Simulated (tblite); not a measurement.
A geometry optimisation, step by step.

Species: C₈H₁₀BN.
Bonds: C1–C2 (triple), C2–C3, C3–C4 (triple), C4–B5, B5–N6, N6–C7, C7–C8, C8–C9, C9–C10, N6–C10. Hydrogens: H11 on C1; H12 on B5; H13, H14 on C7; H15, H16 on C8; H17, H18 on C9; H19, H20 on C10.

Computed with GFN2-xTB (tblite), gas phase: L-BFGS steps from a force-field or distance-geometry start until the largest atomic force falls under 0.01 eV/Å. 8 of its 176 geometries are shown.

Step 0: E = -714.1958 eV, largest atomic force 1.826 eV/Å
```
atom  x, y, z in Å  |  force x, y, z in eV/Å
C1      4.444   -3.211    2.330   -1.173   0.982  -0.997
C2      3.663   -2.549    1.661    0.176  -0.119   0.120
C3      2.780   -1.790    0.901    0.519  -0.453   0.453
C4      2.003   -1.124    0.229   -0.090  -0.004   0.137
B5      1.026   -0.300   -0.594   -0.554  -0.028   0.830
N6     -0.298    0.182    0.017    1.051  -0.094  -0.645
C7     -0.410    1.645   -0.004    0.518   0.071   0.431
C8     -1.893    1.957    0.029   -0.765   0.539   0.419
C9     -2.580    0.674   -0.443   -1.231   0.132   0.188
C10    -1.462   -0.309   -0.713    0.307  -0.535  -0.342
H11     5.105   -3.785    2.909   -0.045   0.045  -0.045
H12     1.294   -0.035   -1.719   -0.088  -0.017   0.185
H13     0.025    2.084   -0.916    0.165   0.000   0.046
H14     0.100    2.077    0.886   -0.053  -0.298  -0.539
H15    -2.225    2.209    1.062    0.230  -0.085  -0.678
H16    -2.140    2.808   -0.634    0.139  -0.325   0.406
H17    -3.184    0.861   -1.360    0.285  -0.234   0.635
H18    -3.252    0.280    0.355    0.362   0.300  -0.622
H19    -1.273   -0.338   -1.812   -0.029  -0.211   0.287
H20    -1.728   -1.324   -0.357    0.274   0.334  -0.268
```

Step 25: E = -714.4108 eV, largest atomic force 0.102 eV/Å
```
atom  x, y, z in Å  |  force x, y, z in eV/Å
C1      4.395   -3.172    2.291   -0.031   0.005   0.025
C2      3.557   -2.512    1.728    0.073  -0.034  -0.011
C3      2.668   -1.769    1.026    0.041  -0.007  -0.004
C4      1.903   -1.100    0.355   -0.017   0.018   0.041
B5      1.012   -0.311   -0.550   -0.007  -0.015   0.018
N6     -0.276    0.214   -0.086   -0.006  -0.042   0.093
C7     -0.387    1.663   -0.068    0.008  -0.037  -0.014
C8     -1.889    1.943    0.068    0.000  -0.024  -0.007
C9     -2.582    0.657   -0.411    0.024   0.015   0.008
C10    -1.438   -0.292   -0.796    0.018   0.020   0.007
H11     5.108   -3.747    2.801   -0.009  -0.003   0.021
H12     1.372   -0.131   -1.662   -0.012  -0.007  -0.075
H13     0.015    2.117   -0.991   -0.061   0.045  -0.050
H14     0.186    2.062    0.773    0.018  -0.009   0.002
H15    -2.138    2.145    1.109   -0.012   0.006  -0.001
H16    -2.178    2.809   -0.526   -0.007  -0.001   0.003
H17    -3.241    0.835   -1.259    0.003   0.013   0.009
H18    -3.172    0.223    0.395   -0.003  -0.005  -0.009
H19    -1.286   -0.304   -1.890   -0.044   0.066  -0.043
H20    -1.635   -1.320   -0.479    0.026  -0.005  -0.012
```

Step 50: E = -715.1850 eV, largest atomic force 0.577 eV/Å
```
atom  x, y, z in Å  |  force x, y, z in eV/Å
C1      4.238   -3.070    2.393    0.212  -0.143   0.240
C2      3.653   -2.221    1.772   -0.239   0.466  -0.241
C3      2.872   -1.386    1.032   -0.131   0.069   0.005
C4      2.083   -0.694    0.406    0.199  -0.211   0.211
B5      0.873   -0.586   -0.486    0.032   0.192  -0.020
N6     -0.156    0.336   -0.585    0.144  -0.189   0.152
C7     -0.337    1.705   -0.181   -0.087   0.219   0.181
C8     -1.815    1.830    0.269    0.035  -0.005   0.040
C9     -2.498    0.585   -0.339   -0.001   0.073   0.080
C10    -1.400   -0.047   -1.206   -0.179  -0.007  -0.198
H11     4.771   -3.754    2.981    0.026  -0.012  -0.042
H12     0.764   -1.565   -1.124   -0.173  -0.178  -0.118
H13    -0.185    2.360   -1.059    0.068  -0.096   0.141
H14     0.366    1.999    0.596    0.051  -0.043   0.022
H15    -1.913    1.819    1.358    0.135  -0.040  -0.145
H16    -2.227    2.784   -0.076   -0.066  -0.255  -0.067
H17    -3.396    0.799   -0.921    0.146   0.170   0.012
H18    -2.797   -0.107    0.453    0.123   0.067  -0.047
H19    -1.435    0.354   -2.229   -0.130  -0.053  -0.001
H20    -1.466   -1.131   -1.226   -0.165  -0.023  -0.205
```

Step 75: E = -715.4793 eV, largest atomic force 0.483 eV/Å
```
atom  x, y, z in Å  |  force x, y, z in eV/Å
C1      4.366   -2.591    2.539    0.010   0.181  -0.030
C2      3.623   -1.917    1.864    0.224  -0.277   0.170
C3      2.685   -1.382    1.043    0.170  -0.150   0.189
C4      1.797   -1.028    0.298   -0.391   0.141  -0.245
B5      0.600   -0.965   -0.626   -0.049  -0.082  -0.120
N6     -0.281    0.091   -0.715    0.466   0.107   0.066
C7     -0.188    1.372   -0.052   -0.108   0.297   0.300
C8     -1.641    1.722    0.353   -0.076   0.074   0.216
C9     -2.484    0.656   -0.358    0.026   0.070   0.208
C10    -1.529    0.153   -1.432    0.038   0.104   0.208
H11     5.056   -3.104    3.146   -0.104   0.124  -0.078
H12     0.390   -1.930   -1.266   -0.043  -0.018  -0.030
H13     0.178    2.133   -0.758   -0.008  -0.064  -0.051
H14     0.510    1.363    0.787   -0.110  -0.208  -0.005
H15    -1.829    1.676    1.428    0.294  -0.044  -0.010
H16    -1.901    2.730    0.047   -0.011   0.144  -0.207
H17    -3.415    1.029   -0.772   -0.090   0.032   0.076
H18    -2.676   -0.129    0.374   -0.214  -0.165  -0.235
H19    -1.454    0.922   -2.202   -0.014   0.045  -0.343
H20    -1.812   -0.789   -1.872   -0.011  -0.310  -0.080
```

Step 100: E = -715.6584 eV, largest atomic force 0.108 eV/Å
```
atom  x, y, z in Å  |  force x, y, z in eV/Å
C1      4.434   -1.972    2.519    0.082  -0.036   0.050
C2      3.518   -1.865    1.745   -0.070   0.062  -0.055
C3      2.481   -1.677    0.888   -0.015   0.035  -0.025
C4      1.560   -1.461    0.126    0.018  -0.026   0.014
B5      0.391   -1.237   -0.805   -0.041   0.003   0.001
N6     -0.347   -0.073   -0.709   -0.004   0.021  -0.014
C7     -0.121    1.015    0.229   -0.044  -0.031  -0.039
C8     -1.489    1.704    0.416   -0.011   0.008  -0.007
C9     -2.459    0.840   -0.396    0.020   0.006  -0.006
C10    -1.538    0.250   -1.461    0.005  -0.011  -0.015
H11     5.239   -2.088    3.179    0.010  -0.019   0.018
H12     0.076   -2.049   -1.593    0.039  -0.036  -0.018
H13     0.618    1.715   -0.181   -0.030   0.009   0.017
H14     0.282    0.617    1.161   -0.021   0.009   0.016
H15    -1.777    1.762    1.464    0.018  -0.001   0.019
H16    -1.468    2.718    0.015    0.035  -0.003   0.009
H17    -3.291    1.405   -0.813    0.031   0.012   0.009
H18    -2.855    0.032    0.221   -0.020   0.021   0.004
H19    -1.310    1.005   -2.227   -0.022  -0.013   0.017
H20    -1.950   -0.632   -1.949    0.020  -0.011   0.004
```

Step 125: E = -715.6676 eV, largest atomic force 0.021 eV/Å
```
atom  x, y, z in Å  |  force x, y, z in eV/Å
C1      4.450   -1.924    2.494    0.005  -0.001  -0.003
C2      3.540   -1.784    1.716    0.000  -0.013  -0.007
C3      2.504   -1.617    0.853    0.002   0.008   0.004
C4      1.574   -1.460    0.088    0.004  -0.004   0.006
B5      0.392   -1.259   -0.834   -0.012   0.005   0.008
N6     -0.380   -0.122   -0.686    0.005   0.013   0.002
C7     -0.145    0.932    0.288    0.001  -0.008  -0.002
C8     -1.467    1.710    0.417    0.000  -0.003  -0.012
C9     -2.464    0.901   -0.416   -0.002  -0.007  -0.010
C10    -1.562    0.221   -1.444    0.005  -0.003  -0.004
H11     5.245   -2.050    3.166   -0.003   0.001  -0.004
H12     0.111   -2.054   -1.651    0.014  -0.008   0.001
H13     0.663    1.589   -0.054   -0.002   0.001   0.012
H14     0.168    0.490    1.237    0.002  -0.008   0.009
H15    -1.783    1.801    1.455    0.004   0.008  -0.005
H16    -1.356    2.714    0.008   -0.011   0.007  -0.012
H17    -3.231    1.521   -0.875   -0.002   0.004  -0.002
H18    -2.949    0.144    0.200   -0.006  -0.006   0.019
H19    -1.307    0.926   -2.248   -0.001   0.005   0.005
H20    -2.008   -0.668   -1.889   -0.004   0.009  -0.005
```

Step 150: E = -715.6804 eV, largest atomic force 0.045 eV/Å
```
atom  x, y, z in Å  |  force x, y, z in eV/Å
C1      4.560   -1.988    2.406    0.014  -0.008   0.009
C2      3.624   -1.793    1.672   -0.002  -0.005  -0.010
C3      2.569   -1.580    0.844   -0.002   0.012  -0.013
C4      1.629   -1.387    0.099    0.013  -0.022   0.022
B5      0.449   -1.196   -0.825   -0.005   0.026  -0.016
N6     -0.408   -0.131   -0.615   -0.001   0.038   0.002
C7     -0.268    0.858    0.450   -0.011  -0.007  -0.043
C8     -1.471    1.797    0.311   -0.031   0.023   0.000
C9     -2.490    0.947   -0.445   -0.006   0.016  -0.018
C10    -1.588    0.172   -1.401   -0.008  -0.021   0.015
H11     5.376   -2.164    3.040    0.001   0.010   0.008
H12     0.252   -1.943   -1.710   -0.009   0.009   0.019
H13     0.680    1.396    0.353   -0.010  -0.020   0.016
H14    -0.269    0.356    1.423    0.000  -0.017  -0.018
H15    -1.845    2.138    1.275    0.035   0.011  -0.006
H16    -1.204    2.670   -0.288   -0.008  -0.023   0.034
H17    -3.241    1.543   -0.959    0.013  -0.014  -0.008
H18    -2.992    0.257    0.235    0.012   0.009   0.011
H19    -1.324    0.803   -2.262    0.015  -0.007   0.011
H20    -2.045   -0.744   -1.776   -0.010  -0.008  -0.015
```

Step 175: E = -715.6861 eV, largest atomic force 0.010 eV/Å
```
atom  x, y, z in Å  |  force x, y, z in eV/Å
C1      4.607   -1.899    2.350   -0.001   0.002  -0.003
C2      3.666   -1.741    1.613    0.001   0.003   0.000
C3      2.602   -1.556    0.790   -0.004  -0.005  -0.001
C4      1.647   -1.387    0.058   -0.001   0.006   0.001
B5      0.460   -1.187   -0.857   -0.001  -0.003   0.001
N6     -0.448   -0.183   -0.574   -0.002  -0.005   0.002
C7     -0.368    0.716    0.568    0.005   0.008  -0.002
C8     -1.401    1.808    0.297   -0.005  -0.005   0.004
C9     -2.470    1.049   -0.485    0.000  -0.001   0.000
C10    -1.625    0.132   -1.368    0.003  -0.001   0.001
H11     5.427   -2.039    2.988    0.003  -0.003   0.002
H12     0.301   -1.873   -1.797    0.000   0.000  -0.001
H13     0.645    1.109    0.679   -0.001   0.000   0.006
H14    -0.620    0.172    1.487    0.003  -0.001  -0.001
H15    -1.780    2.259    1.212    0.001   0.000  -0.001
H16    -0.968    2.592   -0.326    0.000   0.002  -0.002
H17    -3.121    1.701   -1.065    0.000  -0.001  -0.002
H18    -3.082    0.457    0.197   -0.002   0.004   0.000
H19    -1.327    0.658   -2.284    0.001  -0.002   0.000
H20    -2.152   -0.779   -1.657    0.000   0.003  -0.003
```

Task: Summarise the path.

Result: The energy falls by 1.4903 eV from step 0 to step 175; nine tenths of that is first reached at step 78. It falls at every step. The largest force goes from 1.826 to 0.010 eV/Å. Among the bonds B5–N6 changes most, from 1.536 to 1.383 Å; the atoms move by 1.195 Å rms after alignment.

Task: Follow the three bonds and two angles with the largest change from start to end.

Result: 
| step | E above end (eV) | largest force (eV/Å) | B5–N6 (Å) | C2–C3 (Å) | C8–H15 (Å) | B5–N6–C7 (°) | B5–N6–C10 (°) |
| --- | --- | --- | --- | --- | --- | --- | --- |
| 0 | 1.4903 | 1.826 | 1.536 | 1.391 | 1.114 | 111.9 | 112.6 |
| 8 | 1.3049 | 0.232 | 1.475 | 1.352 | 1.088 | 114.2 | 113.9 |
| 15 | 1.2925 | 0.079 | 1.469 | 1.354 | 1.088 | 114.0 | 113.8 |
| 23 | 1.2786 | 0.113 | 1.466 | 1.355 | 1.088 | 114.9 | 114.6 |
| 30 | 1.2690 | 0.144 | 1.469 | 1.356 | 1.088 | 115.6 | 115.1 |
| 38 | 1.2053 | 0.689 | 1.433 | 1.351 | 1.102 | 125.1 | 120.2 |
| 46 | 0.7156 | 0.786 | 1.388 | 1.349 | 1.084 | 135.8 | 121.7 |
| 53 | 0.4637 | 0.304 | 1.391 | 1.355 | 1.087 | 135.0 | 119.8 |
| 61 | 0.3834 | 0.308 | 1.380 | 1.361 | 1.089 | 132.3 | 121.6 |
| 68 | 0.3075 | 0.231 | 1.377 | 1.361 | 1.090 | 129.4 | 124.9 |
| 76 | 0.1867 | 0.411 | 1.379 | 1.361 | 1.090 | 127.7 | 127.8 |
| 84 | 0.0617 | 0.187 | 1.383 | 1.362 | 1.088 | 127.6 | 126.1 |
| 91 | 0.0412 | 0.164 | 1.382 | 1.358 | 1.089 | 127.1 | 125.5 |
| 99 | 0.0288 | 0.102 | 1.381 | 1.358 | 1.088 | 126.5 | 126.1 |
| 107 | 0.0235 | 0.067 | 1.381 | 1.358 | 1.087 | 126.1 | 126.6 |
| 114 | 0.0209 | 0.049 | 1.382 | 1.357 | 1.088 | 126.0 | 126.4 |
| 122 | 0.0188 | 0.047 | 1.381 | 1.358 | 1.088 | 125.4 | 126.6 |
| 129 | 0.0181 | 0.020 | 1.382 | 1.358 | 1.089 | 125.2 | 126.6 |
| 137 | 0.0168 | 0.060 | 1.383 | 1.359 | 1.089 | 124.9 | 126.7 |
| 145 | 0.0085 | 0.077 | 1.382 | 1.358 | 1.088 | 124.7 | 126.1 |
| 152 | 0.0050 | 0.045 | 1.382 | 1.358 | 1.088 | 125.1 | 125.5 |
| 160 | 0.0020 | 0.035 | 1.383 | 1.358 | 1.089 | 125.0 | 125.4 |
| 167 | 0.0003 | 0.027 | 1.382 | 1.358 | 1.088 | 124.9 | 125.4 |
| 175 | 0.0000 | 0.010 | 1.383 | 1.358 | 1.088 | 125.0 | 125.3 |

The cost below is that of the whole relaxation. On one thread, Intel Xeon at 2.50 GHz (x86_64), shared host with 64 logical CPUs at a one-minute load of 63, this took 4.2 s of wall time.
